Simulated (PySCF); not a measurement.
## ThN: f occupation and spin

Unrestricted PBE0; PySCF, spin-free X2C with a Gaussian nucleus, basis sets Th ANO-RCC-VDZP, N ANO-RCC-VDZP. The search starts from ions with several 5f fillings and holds each by maximum overlap.

The lowest solution has 2Ms+1 = 2, about 0.3 5f electrons, near 1.85 Å.

The lowest solution of each spin and filling, followed along the bond (rough minima from three points):

```csv
2Ms+1,5f population,⟨S²⟩ at the start,R at minimum (Å),Te (eV)
2,0.26,0.79,1.85,0.00
4,0.32,3.76,1.94,1.31
```

Solutions at the starting distance of 2.065 Å, counted from the lowest; the search is not exhaustive:

```csv
2Ms+1,5f population,E (eV),⟨S²⟩,⟨Lz²⟩,μ (D)
2,0.26,0.00,0.79,0.0,-6.15
2,0.28,0.82,0.77,1.1,-3.75
4,0.32,0.83,3.76,4.0,-5.02
4,0.50,1.70,3.76,1.0,-2.97
4,1.27,4.45,3.75,9.0,-5.30
4,1.23,4.71,3.77,4.0,-5.57
```

Partly filled real f orbitals mix terms, so no term symbols are given. A population far from a whole number shows f orbitals mixing with d and ligand orbitals, not a clean configuration. A positive dipole means Th(−)N(+).

These are scalar-relativistic numbers at best; spin–orbit coupling would shift them, the dissociation energy most. Counting both spins, an empty level lies below a filled one in some of these solutions, because spin and occupation are held. The state is the lowest single determinant that the PBE0 search found; with open d or f shells the true ground state can be another one.

Timing: a run of the PySCF calculation behind this (2 atoms in its input) needed 6 min of wall time on 2 threads of Arm Neoverse V2. The host was shared, so the time is rough.
